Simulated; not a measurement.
Rn XXIV, 63 electrons, occupied as [Kr] 4d10 4f14 5s2 5p1.

All-electron calculation, Dirac Kohn-Sham, LB94 model potential, spin-unpolarised, spherical densities, finite nucleus; open shells fill j = l - 1/2 first; Fermi nuclear charge, rms radius 5.6915 fm. Program: a radial shooting solver on a logarithmic mesh with Libxc functionals.

Energy parts (eV):
part                   energy
kinetic             756975.45
electron-nucleus  -1587913.01
Hartree             205081.32
(The LB94 potential has no energy functional, so no total or exchange-correlation energy is given.)

Orbitals (lengths in bohr, moments of r in powers of bohr; r(90%) holds 90 % of the orbital's charge):
orbital  occ.  eigenvalue (eV)       <r^4>      <r>  <1/r>  r(90%)  small-component weight
1s1/2       2        -99267.61   2.772e-07  0.01503  109.3  0.0276                1.09e-01
2s1/2       2        -18565.87  0.00003876  0.06241  27.28  0.0982                2.54e-02
2p1/2       2        -17911.22  0.00002250  0.05089  27.29  0.0855                2.56e-02
2p3/2       4        -15138.53  0.00003854  0.06032  21.13  0.0980                2.22e-02
3s1/2       2        -4994.662    0.001383   0.1622  9.985   0.239                8.63e-03
3p1/2       2        -4692.203    0.001183   0.1527  9.916   0.231                8.60e-03
3p3/2       4        -4064.366    0.001751   0.1698  8.298   0.254                7.61e-03
3d3/2       4        -3566.262    0.001128   0.1469  8.206   0.228                7.51e-03
3d5/2       6        -3434.313    0.001266   0.1520  7.858   0.235                7.25e-03
4s1/2       2        -1617.094     0.02900   0.3550  4.271   0.508                3.05e-03
4p1/2       2        -1482.956     0.02986   0.3541  4.174   0.513                2.97e-03
4p3/2       4        -1324.013     0.04266   0.3886  3.612   0.561                2.58e-03
4d3/2       4        -1104.360     0.04581   0.3873  3.440   0.574                2.40e-03
4d5/2       6        -1074.303     0.05059   0.3978  3.319   0.588                2.30e-03
4f5/2       6        -787.1373     0.05557   0.3900  3.056   0.606                1.99e-03
4f7/2       8        -779.5586     0.05814   0.3950  3.011   0.613                1.95e-03
5s1/2       2        -726.2570      0.4169   0.7051  2.029   0.985                1.12e-03
5p1/2       1        -671.9856      0.4729   0.7250  1.953    1.02                1.06e-03
5p3/2       0        -626.0538      0.6211   0.7776  1.770    1.09                9.61e-04

The highest occupied level is 5p1/2 at -671.99 eV. Summed over all electrons, <r^2> = 7.803 bohr^2, which gives a Langevin (diamagnetic) susceptibility term of -6.18 x 10^-6 cm^3/mol. The electron density at the nucleus is 3.764e+06 e/bohr^3. The density falls to 0.001 e/bohr^3 at r = 1.53 bohr. For comparison, the ionisation energy in NIST's Atomic Spectra Database is 680 eV (theoretical). In exact Kohn-Sham theory the highest level is minus the ionisation energy, but local and semilocal functionals leave it too shallow, through self-interaction and a potential that decays too fast; potentials with the right tail come closer.

Beside tabulated values, note that spin-unpolarised runs miss the spin-polarisation part of the exchange energy of open shells.

Time and hardware: the run behind this took 0.17 s of wall time on one thread (processor not recorded).
